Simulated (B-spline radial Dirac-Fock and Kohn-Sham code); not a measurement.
**Core and valence levels of Bk³⁺**

System: the Bk³⁺ ion, [Rn] 5f8, inside a Watson sphere of charge -3 and radius 1.8 Å (a model of the Madelung potential; inside it an electron's potential energy is raised by 24.0 eV); nuclear rms radius 5.8153 fm (A = 247).

Input of the calculation (task.json; shells as n, l, electrons):

```json
{"items": [{
  "Z": 97,
  "q": 3,
  "cfg": [[1, 0, 2], [2, 0, 2], [2, 1, 6], [3, 0, 2], [3, 1, 6], [3, 2, 10], [4, 0, 2], [4, 1, 6], [4, 2, 10], [4, 3, 14], [5, 0, 2], [5, 1, 6], [5, 2, 10], [5, 3, 8], [6, 0, 2], [6, 1, 6]],
  "A": 247,
  "rrms": 5.8153,
  "watson": [-3, 1.8],
  "do": ["binding"]
}]}
```

Command: `python xray_run.py task.json out`

Method: Dirac-Fock (average of configuration) total-energy differences with a finite nucleus, the Breit interaction including its frequency dependence, and self-energy and vacuum-polarisation corrections. Computed with a B-spline atomic structure program. Correlation energy is missing from these numbers. Energies are counted from the vacuum level.

All terms are in eV, carry their sign (relaxation lowers the binding energy) and add up to the binding energy; ⟨r⟩ is the mean radius of the orbital in the initial state.

```csv
subshell,−ε (Koopmans),relaxation,Breit,self-energy,vacuum polarisation,binding energy,⟨r⟩ (bohr)
K (1s),132559.9,-110.40,-578.39,-424.89,115.01,131561.2,0.013
L1 (2s),25471.8,-66.40,-73.83,-72.12,19.00,25278.4,0.052
L2 (2p1/2),24583.0,-72.63,-122.32,-8.31,2.72,24382.5,0.042
L3 (2p3/2),19581.6,-65.43,-62.40,-6.72,-0.54,19446.5,0.053
M1 (3s),6631.9,-38.32,-14.94,-16.97,4.49,6566.2,0.136
M2 (3p1/2),6226.7,-40.07,-25.13,-2.41,0.71,6159.8,0.127
M3 (3p3/2),5047.3,-36.08,-11.96,-1.83,-0.17,4997.3,0.147
M4 (3d3/2),4417.4,-40.02,-10.86,1.02,-0.19,4367.4,0.126
M5 (3d5/2),4187.4,-38.75,-7.19,0.44,-0.18,4141.7,0.132
N1 (4s),1792.8,-18.64,-3.54,-4.61,1.23,1767.2,0.293
N2 (4p1/2),1605.8,-18.87,-6.07,-0.57,0.19,1580.4,0.291
N3 (4p3/2),1286.4,-16.77,-2.46,-0.42,-0.06,1266.7,0.328
N4 (4d3/2),990.5,-17.17,-1.90,0.31,-0.06,971.7,0.322
N5 (4d5/2),932.5,-16.57,-0.99,0.16,-0.06,915.1,0.333
N6 (4f5/2),542.4,-17.66,-0.12,0.28,-0.05,524.8,0.318
N7 (4f7/2),526.8,-17.33,0.29,0.22,-0.04,509.9,0.324
O1 (5s),426.6,-7.93,-0.82,-1.19,0.32,417.0,0.606
O2 (5p1/2),348.8,-7.60,-1.37,-0.12,0.04,339.8,0.627
O3 (5p3/2),269.1,-6.40,-0.46,-0.08,-0.02,262.1,0.703
O4 (5d3/2),152.2,-5.53,-0.25,0.09,-0.02,146.5,0.776
O5 (5d5/2),139.9,-5.18,-0.06,0.05,-0.02,134.7,0.804
"O6,7 (5f)",14.93,-2.75,0.11,0.04,-0.01,12.32,1.162
P1 (6s),69.32,-1.51,-0.16,-0.25,0.07,67.48,1.337
P2 (6p1/2),43.64,-1.28,-0.23,-0.02,0.01,42.12,1.465
P3 (6p3/2),29.34,-0.82,-0.06,-0.01,0.00,28.45,1.694
```

For the deepest level, K (1s), the Breit terms make up -0.440 % of the binding energy, QED -0.236 % and orbital relaxation -0.084 %.

Spin-orbit splittings: 2p 4936.0 eV, 3p 1162.5 eV, 3d 225.7 eV, 4p 313.8 eV, 4d 56.60 eV, 4f 14.89 eV, 5p 77.66 eV, 5d 11.73 eV.
